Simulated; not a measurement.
A set of 12 reactions (ligand exchange), with CCSD(T)/CBS values in kJ/mol:

```tsv
reaction	ΔE
`C[SiH]([SiH3])[SbH2]` + CH₃OH → `CO[SiH](C)[SiH3]` + `[SbH3]`	-41.2
`C[SiH](S)CF` + CH₃NH₂ → `CN[SiH](C)S` + `CF`	-72.9
`[SiH3][CH2][SnH2][Cl]` + H₂Se → `[Cl][SnH2][SeH]` + `C[SiH3]`	-84.8
`CC[SiH2][SeH]` + HBr → `[SeH][SiH2]Br` + `CC`	-98.0
`O[SiH2][SiH2]F` + H₂Se → `O[SiH2][SiH2][SeH]` + H–F	47.2
`F[Si]1([GeH3])CS1` + `CBS` → `CB[S][GeH3]` + `F[SiH]1CS1`	-19.5
`[F][Zn][CH2][SiH3]` + `[OH][Al]([F])[SH]` → `[F][Al]([SH])[O][SiH3]` + `[CH3][Zn][F]`	-103.9
`[NH2][AlH][C](=O)O[SiH3]` + NH₃ → `[NH2][AlH][NH2]` + `O=CO[SiH3]`	-85.1
`[SiH3]C1C=C1` + `[NH2][Sc]([OH])[OH]` → `[NH2][Sc]([OH])[O][SiH3]` + `C1=CC1`	-123.0
`C[B]([GeH3])[AlH][F]` + `O[SiH3]` → `[F][AlH][O][SiH3]` + `C[BH][GeH3]`	-191.3
`CS[S][SnH3]` + CH₃NH₂ → `C[NH][SnH3]` + `CSS`	75.8
`C[B]([GeH3])[AlH][F]` + `OCS` → `OC[S][GeH3]` + `C[BH][AlH][F]`	-46.5
```

Program: an electronic-structure code. Geometries: PBE0-D4/def2-TZVP. ΔE: electronic, gas phase. CBS: MP2 limit from def2 TZ/QZ plus the TZ coupled-cluster correction, frozen cores. This one scheme is used for every species. DFT in def2-TZVPP. B3LYP here is the variant with VWN-RPA as its local correlation; programs differ in this. Elements past krypton have def2 core potentials. For Br, Ge, Sb, Sc, Se, Sn outer-core shells are correlated without core-valence functions, which leaves a few kJ/mol of doubt a bond. Scalar relativity is left out up to krypton. One conformer a species, not always the lowest.

Give the mean, mean absolute and largest difference (level minus CCSD(T)/CBS, kJ/mol) for: r2SCAN-D4, PBE0-D4, ωB97X-V, ωB97M-V, B2PLYP, r2SCAN, PBE0, B3LYP, HF/def2-TZVPP, CCSD/def2-TZVPP, CCSD(T)/def2-TZVPP, MP2/def2-QZVPP, HF/CBS(def2), MP2/CBS(def2). (An estimate is asked.)

The program gave:
```tsv
level	mean	mean absolute	largest
r2SCAN-D4	-0.3	2.5	-7.3
PBE0-D4	3.4	5.9	14.3
ωB97X-V	-0.2	3.2	-10.9
ωB97M-V	-0.3	3.0	-10.3
B2PLYP	-2.9	5.5	14.6
r2SCAN	-0.6	3.0	-8.6
PBE0	2.5	5.0	12.8
B3LYP	-2.2	6.8	20.7
HF/def2-TZVPP	-12.0	18.1	36.6
CCSD/def2-TZVPP	-1.4	4.7	-11.8
CCSD(T)/def2-TZVPP	0.1	2.9	-8.3
MP2/def2-QZVPP	-2.8	3.4	-9.1
HF/CBS(def2)	-12.7	19.4	39.9
MP2/CBS(def2)	-2.6	4.3	-7.8
```

The largest T1 diagnostic in the set is 0.016, for `[NH2][AlH][C](=O)O[SiH3]` (customary mark 0.02).

CCSD(T)/CBS is a level of theory with its own doubt, and the functionals carry their triple-zeta basis error, so these figures describe this set and don't rank the functionals.

Wall times of runs on species here (2 to 15 atoms): PBE0-D4/def2-TZVPP single point (45 runs), 0.15 to 8 s each on 2 to 4 threads, plus one NVIDIA H100 GPU for 2 of the runs; B97M-V/def2-TZVPP single point (35 runs), 0.45 to 75 s each on 2 to 4 threads, plus one NVIDIA H100 GPU for one of the runs; MP2/def2-QZVPP single point (30 runs), 4.1 to 63 s each on 2 to 4 threads, plus one NVIDIA H100 GPU for 2 of the runs; PBE0-D4/def2-TZVP vibrational analysis (35 runs), 1.2 s to 5.2 min each on 2 to 4 threads, plus one NVIDIA H100 GPU for one of the runs. They ran on various AMD EPYC, Arm Neoverse and Intel Xeon processors (where recorded). Some hosts and some GPUs were shared, so the times are rough. The program was a development build.
